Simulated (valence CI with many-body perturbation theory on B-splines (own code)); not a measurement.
## Forbidden lines of U⁺

Computed by relativistic CI+MBPT: five valence electrons over a frozen Dirac-Fock core [Rn], a basis of 7 s, 7 p, 7 d, 7 f, 4 g, 2 h functions for each j, with the one-electron correlation potential Σ1, the two-electron term Σ2, the three-electron term Σ3, Breit, model QED; selected CI, second order for the rest (own B-spline code, finite nucleus).

With an open or low-lying f shell, different configurations can be misplaced against each other by up to about 5,000 cm⁻¹. Among the levels kept, up to 1800 cm⁻¹ of a level comes from second order outside the variational space, and about a tenth of that is noise between levels of different J, which matters for small intervals. Only levels of the ground parity were solved; by the run's estimate the other parity begins above the list, which can be wrong where configurations are misplaced.

Lines 51 to 99 of 99 in falling wavelength, among levels below 1.466 eV, chosen from the decays that carry over 1 % of a level's rate. Wavelengths and rates use the calculated energies, so an error of 800 cm⁻¹ moves a line at 20080 Å by 16 % and its rate by three times that or more. Electric multipoles are in the length gauge, E1 and E2 with the static RPA response of the core. S is in atomic units (e²a₀⁴ for E2 and M2, e²a₀⁶ for E3), for M1 in squared Bohr magnetons. Weak lines are less certain than strong ones. Lines between different terms over intervals too small for the method are left out, as are lines whose strength nearly cancels. Where a level lies close to another of its J and parity, the split of strength between their lines is uncertain.

Names give the largest LS component (configuration and term), which can be under half, so a name can repeat, a term be missing and a line seem to break the LS rules; names also repeat where a configuration has a term twice. Letters in brackets count levels of one name in rising energy.

```
λ vac (Å)                   Upper                   Lower  Type   A (s⁻¹)  S (a.u.)
    20080         5f3.7s2 2G°_9/2        5f3.7s2 4I°_11/2    M1  1.86e-01  5.57e-01
    19940       5f3.6d.7s 6I°_7/2       5f3.6d.7s 6K°_9/2    M1  4.60e-03  1.08e-02
    19940       5f3.6d.7s 6I°_7/2       5f3.6d.7s 6K°_9/2    E2  1.35e-03  3.04e+01
    19270   5f3.6d.7s 6G°_3/2 [b]   5f3.6d.7s 6H°_5/2 [a]    M1  5.67e-02  6.02e-02
    19270   5f3.6d.7s 6G°_3/2 [b]   5f3.6d.7s 6H°_5/2 [a]    E2  1.26e-03  1.20e+01
    18770       5f3.6d.7s 6H°_9/2        5f3.7s2 4I°_11/2    M1  1.88e-01  4.61e-01
    18760      5f3.6d.7s 4K°_13/2        5f3.7s2 4I°_11/2    M1  2.36e-02  8.08e-02
    18570      5f3.6d.7s 4K°_13/2    5f3.6d2 6M°_13/2 [a]    M1  2.66e-01  8.83e-01
    18450   5f3.6d.7s 6H°_7/2 [a]      5f3.6d.7s 6L°_11/2    E2  4.60e-04  7.02e+00
    18340      5f3.6d.7s 4I°_11/2  5f3.6d.7s 6K°_11/2 [a]    M1  6.23e-01  1.71e+00
    17560  5f3.6d.7s 6K°_11/2 [b]      5f3.6d.7s 6L°_11/2    M1  3.87e-02  9.33e-02
    17310      5f3.6d.7s 4L°_15/2    5f3.6d2 6M°_13/2 [a]    M1  6.63e-01  2.04e+00
    17250       5f3.6d.7s 6I°_7/2      5f3.6d.7s 6L°_11/2    E2  2.83e-03  3.09e+01
    16990   5f3.6d.7s 6I°_9/2 [a]       5f3.6d.7s 6K°_9/2    M1  1.78e-01  3.22e-01
    16770  5f3.6d.7s 6K°_11/2 [b]         5f3.7s2 4I°_9/2    M1  3.70e-02  7.75e-02
    16740    5f3.6d2 6M°_13/2 [b]      5f3.6d.7s 6L°_11/2    M1  2.50e+00  6.08e+00
    16480       5f3.6d.7s 6I°_7/2         5f3.7s2 4I°_9/2    M1  1.76e-03  2.34e-03
    16480       5f3.6d.7s 6I°_7/2         5f3.7s2 4I°_9/2    E2  1.75e-03  1.52e+01
    15820      5f3.6d.7s 4K°_11/2  5f3.6d.7s 6K°_11/2 [a]    M1  2.88e-01  5.07e-01
    15690   5f3.6d.7s 6I°_9/2 [b]  5f3.6d.7s 6K°_11/2 [a]    M1  1.83e-01  2.62e-01
    15470       5f3.6d.7s 4H°_9/2       5f3.6d.7s 6K°_9/2    M1  6.00e-01  8.24e-01
    15370      5f3.6d.7s 4I°_13/2  5f3.6d.7s 6K°_11/2 [a]    M1  6.96e-02  1.31e-01
    15230        5f3.6d2 6M°_15/2      5f3.6d.7s 6L°_13/2    M1  5.98e-02  1.25e-01
    15030        5f3.7s2 4I°_13/2      5f3.6d.7s 6L°_13/2    M1  4.02e-02  7.08e-02
    15000   5f3.6d.7s 6I°_9/2 [a]      5f3.6d.7s 6L°_11/2    M1  1.02e-02  1.28e-02
    14630      5f3.6d.7s 4I°_11/2       5f3.6d.7s 6K°_9/2    M1  9.13e-02  1.27e-01
    14610   5f3.6d.7s 4H°_7/2 [a]       5f3.6d.7s 6K°_9/2    M1  1.03e-01  9.55e-02
    14410   5f3.6d.7s 6I°_9/2 [a]         5f3.7s2 4I°_9/2    M1  1.90e-02  2.11e-02
    14170      5f3.6d.7s 4K°_11/2      5f3.6d.7s 6L°_13/2    M1  1.22e-01  1.54e-01
    13810      5f3.6d.7s 4I°_13/2      5f3.6d.7s 6L°_13/2    M1  1.74e+00  2.37e+00
    13800       5f3.6d.7s 4H°_9/2      5f3.6d.7s 6L°_11/2    M1  1.92e-02  1.88e-02
    13310       5f3.6d.7s 4H°_9/2         5f3.7s2 4I°_9/2    E2  1.04e-02  3.88e+01
    13130      5f3.6d.7s 4I°_11/2      5f3.6d.7s 6L°_11/2    M1  6.47e-01  6.51e-01
    13050      5f3.6d.7s 6I°_11/2  5f3.6d.7s 6K°_11/2 [a]    M1  1.01e-01  1.00e-01
    12890   5f3.6d.7s 6I°_9/2 [b]       5f3.6d.7s 6K°_9/2    M1  4.70e-01  3.73e-01
    12890   5f3.6d.7s 6I°_9/2 [b]       5f3.6d.7s 6K°_9/2    E2  1.18e-02  3.76e+01
    12670   5f3.6d.7s 4H°_7/2 [a]         5f3.7s2 4I°_9/2    E2  2.84e-02  6.62e+01
    12280      5f3.6d.7s 4K°_13/2      5f3.6d.7s 6L°_13/2    M1  3.27e-02  3.14e-02
    11790      5f3.6d.7s 4K°_11/2      5f3.6d.7s 6L°_11/2    M1  1.77e+00  1.29e+00
    11420      5f3.6d.7s 4K°_11/2         5f3.7s2 4I°_9/2    E2  6.53e-02  1.36e+02
    11400   5f3.6d.7s 6G°_5/2 [a]         5f3.7s2 4I°_9/2    E2  1.11e-02  1.14e+01
    11350   5f3.6d.7s 6I°_9/2 [b]         5f3.7s2 4I°_9/2    E2  6.08e-02  1.02e+02
    11350   5f3.6d.7s 6I°_9/2 [b]         5f3.7s2 4I°_9/2    M1  2.18e-02  1.18e-02
    10660   5f3.6d.7s 6H°_7/2 [b]         5f3.7s2 4I°_9/2    E2  1.68e-02  1.65e+01
    10530         5f3.7s2 2G°_9/2         5f3.7s2 4I°_9/2    M1  1.58e+00  6.87e-01
    10510         5f3.7s2 4G°_5/2         5f3.7s2 4I°_9/2    E2  4.18e-02  2.86e+01
    10180      5f3.6d.7s 6I°_11/2      5f3.6d.7s 6L°_11/2    M1  7.10e-02  3.33e-02
    10160       5f3.6d.7s 6H°_9/2         5f3.7s2 4I°_9/2    M1  1.50e+00  5.85e-01
    10160      5f3.6d.7s 4K°_13/2         5f3.7s2 4I°_9/2    E2  5.68e-02  7.69e+01
```

The calculation behind this took 30 min of wall time on one thread of Arm Neoverse V1. The host was shared with other jobs, which can slow a run.
